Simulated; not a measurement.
All-electron atom: Th2+ in [Rn] 5f1 6d1.

Method: scalar-relativistic Kohn-Sham, revPBE, spin-polarised, spherical densities, finite nucleus; open shells are filled with parallel spins first (spin-orbit coupling, left out, can overturn this in heavy ions); Fermi nuclear charge, rms radius 5.7848 fm; computed with a radial shooting solver on a logarithmic mesh with Libxc functionals.

Energy parts (hartree):
total: -26433.3074
kinetic: 30777.1244
electron-nucleus: -66602.0490
Hartree: 9845.3058
exchange-correlation: -453.6887

Orbitals (lengths in bohr, moments of r in powers of bohr):
| orbital | occ. | eigenvalue (hartree) | <1/r> |
|---|---|---|---|
| 1s up | 1 | -4039.525 | 117.9 |
| 1s down | 1 | -4039.525 | 117.9 |
| 2s up | 1 | -749.4230 | 27.78 |
| 2s down | 1 | -749.4224 | 27.78 |
| 2p up | 3 | -627.6419 | 23.49 |
| 2p down | 3 | -627.6414 | 23.49 |
| 3s up | 1 | -188.0676 | 10.26 |
| 3s down | 1 | -188.0650 | 10.26 |
| 3p up | 3 | -154.0428 | 9.045 |
| 3p down | 3 | -154.0401 | 9.045 |
| 3d up | 5 | -123.4196 | 8.413 |
| 3d down | 5 | -123.4173 | 8.413 |
| 4s up | 1 | -47.51185 | 4.469 |
| 4s down | 1 | -47.50981 | 4.468 |
| 4p up | 3 | -36.38044 | 3.953 |
| 4p down | 3 | -36.37874 | 3.953 |
| 4d up | 5 | -24.80305 | 3.570 |
| 4d down | 5 | -24.80118 | 3.570 |
| 4f up | 7 | -12.40737 | 3.221 |
| 4f down | 7 | -12.40455 | 3.221 |
| 5s up | 1 | -10.70239 | 1.992 |
| 5s down | 1 | -10.69249 | 1.993 |
| 5p up | 3 | -7.31660 | 1.722 |
| 5p down | 3 | -7.30340 | 1.723 |
| 5d up | 5 | -3.66483 | 1.414 |
| 5d down | 5 | -3.64735 | 1.416 |
| 5f up | 1 | -0.51414 | 0.8117 |
| 5f down | 0 | -0.48509 | 0.8182 |
| 6s up | 1 | -2.06364 | 0.8440 |
| 6s down | 1 | -2.03464 | 0.8464 |
| 6p up | 3 | -1.26182 | 0.6766 |
| 6p down | 3 | -1.22759 | 0.6794 |
| 6d up | 1 | -0.51737 | 0.4442 |
| 6d down | 0 | -0.48212 | 0.4398 |
| 7s up | 0 | -0.53214 | 0.3462 |
| 7s down | 0 | -0.50423 | 0.3423 |
| 7p up | 0 | -0.36755 | 0.2678 |

The highest occupied level is 5f up at -13.991 eV. The configuration is held as typed, so some empty levels lie below it. Spin moment in Bohr magnetons: 2. The electron density at the nucleus is 5.732e+06 e/bohr^3 (large components only). For comparison, the ionisation energy in NIST's Atomic Spectra Database is 18.32 eV (semi-empirical). In exact Kohn-Sham theory the highest level is minus the ionisation energy, but local and semilocal functionals leave it too shallow, through self-interaction and a potential that decays too fast; potentials with the right tail come closer. Summed over all electrons, <r^2> = 62.76 bohr^2, which gives a Langevin (diamagnetic) susceptibility term of -49.7 x 10^-6 cm^3/mol. The spin density at the nucleus is -14.454 e/bohr^3 (1s 0.018, 2s -0.469, 3s -1.399, 4s 1.665, 5s -7.006, 6s -7.264).

Run time: the calculation behind this took 0.31 s of wall time on one thread (processor not recorded).
